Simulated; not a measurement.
```yaml
crystal:
  periodic: [false, false, false]
  atoms:
    - {symbol: C, position_ang: [-0.986468, 1.615322, -0.972917]}
    - {symbol: Sn, position_ang: [0.098432, -0.177164, -1.366346]}
    - {symbol: N, position_ang: [0.086143, -1.282342, 0.338994]}
    - {symbol: Si, position_ang: [0.718546, -0.814132, 1.857286]}
    - {symbol: H, position_ang: [-2.013563, 1.368578, -0.704785]}
    - {symbol: D, position_ang: [-0.518448, 2.144664, -0.142664]}
    - {symbol: H, position_ang: [-0.988531, 2.262440, -1.850543]}
    - {symbol: H, position_ang: [-0.647949, -1.171494, -2.540312]}
    - {symbol: H, position_ang: [1.721207, 0.162688, -1.797173]}
    - {symbol: H, position_ang: [-0.207957, -2.239743, 0.218500]}
    - {symbol: H, position_ang: [1.085661, 0.625333, 1.738101]}
    - {symbol: H, position_ang: [-0.265601, -0.960043, 2.968671]}
    - {symbol: H, position_ang: [1.938928, -1.569106, 2.267886]}
basis:
  gaussian: {orbitals: STO-3G}
hamiltonian: {xc: {name: B2GP-PLYP}}
output: {forces: true}
```

```sh
$ dft run in.yaml --threads 4 --pin off --events-out ev --progress --plain --max-ram 10444MiB
```

It prints (some lines left out):

```
Error: YAML parse error: error: line 9 column 16: `D` is not an element symbol (H … Og, case-exact)
 7 |     - {symbol: Si, position_ang: [0.718546, -0.814132, 1.857286]}
 8 |     - {symbol: H, position_ang: [-2.013563, 1.368578, -0.704785]}
 9 |     - {symbol: D, position_ang: [-0.518448, 2.144664, -0.142664]}
10 |     - {symbol: H, position_ang: [-0.988531, 2.262440, -1.850543]}
11 |     - {symbol: H, position_ang: [-0.647949, -1.171494, -2.540312]}
```

(1) What is wrong with this run?

## Answers

(1) An element symbol is wrong. The program refused the input.
